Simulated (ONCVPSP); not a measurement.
## Before and after: ONCV potential for U (Z = 92)

ONCVPSP 4.0.1 input, shortened (lines: element, Z, core and valence counts, functional; n l f; lmax; l rc ep ncon nbas qcut; lloc lpopt rc5 dvloc0; l nproj debl; icmod fcfact rcfact), LDA (Perdew-Zunger), scalar-relativistic:

```
  U 92.00   13    5        3      upf
    1    0    2.00
    2    0    2.00
    2    1    6.00
    3    0    2.00
    3    1    6.00
    3    2   10.00
    4    0    2.00
    4    1    6.00
    4    2   10.00
    4    3   14.00
    5    0    2.00
    5    1    6.00
    5    2   10.00
    5    3    3.00
    6    0    2.00
    6    1    6.00
    6    2    1.50
    7    0    1.50
    3
    0    2.70    0.00    4    7    4.50
    1    2.10    0.00    4    7    4.10
    2    3.35    0.00    5    9    4.30
    3    1.70    0.00    4    8    8.60
    4    5    1.30    0.00
    0    2    3.60
    1    1    2.20
    2    2    3.80
    3    3    0.50
    3    2.50    1.15
```

Change: f: ncon 3, nbas 7.

Cutoffs: the cutoffs (Ha) at which the residual kinetic energy of the hardest occupied pseudo-wave falls to 1 and 0.1 mHa per electron; they do not see the model core or the augmentation charge, which bear on the density cutoff. Errors are all-electron minus pseudo energies relative to the spin-unpolarised reference configuration.

**Question.** How do hardness, ghosts and transferability respond?

**Answer.** The potential gets softer (33 Ha and 41 Ha → 32 Ha and 36 Ha); the bound ghosts move from f, p, s to p, s; the errors of the 3 common tests hardly move.

```csv
quantity,base,changed
"cutoff, loose",33 Ha,32 Ha
"cutoff, tight",41 Ha,36 Ha
loose cutoff by channel,"s 6.6 Ha, p 18 Ha, d 4.7 Ha, f 33 Ha","s 6.6 Ha, p 18 Ha, d 4.7 Ha, f 32 Ha"
bound ghosts,"s, p, f","s, p"
GHOST(+) flags under 300 eV,d at 127.4 eV,d at 127.4 eV
tests with a reliable result,3 of 4,3 of 4
"error for 5f3 6s2 6p6 6d1 7s2, meV [ΔE -0.98 eV]",-0.9,-0.9
"error for 5f3 6s2 6p6 6d1 7s1, meV [ΔE 5.95 eV]",-2.6,-2.6
"error for 5f3 6s2 6p6 6d1 7s0, meV [ΔE 18.29 eV]",-8.8,-9.0
s: phases at 2.74 bohr within 0.05 rad from the reference energy up to (Ha; the scan ends near 5),3.0,3.0
p: phases at 2.13 bohr within 0.05 rad from the reference energy up to (Ha; the scan ends near 5),2.3,2.3
d: phases at 3.40 bohr within 0.05 rad from the reference energy up to (Ha; the scan ends near 5),0.9,0.9
f: phases at 1.73 bohr within 0.05 rad from the reference energy up to (Ha; the scan ends near 5),to the end of the scan,to the end of the scan
"rms error of d²Exc/dni dnj with the model core, mHa",3.83,3.84
```

 A true bound ghost makes a file unfit for plane-wave use even where its test errors are small: the radial tests pick states by their node count and pass the ghost by.

The phases are scanned on a grid, which can step over a narrow ghost, so a range of agreement may be shorter than given.

Cost: of two timed runs behind this, the shorter took 6.1 s of wall time and the longer 6.2 s, on one thread (processor not recorded).
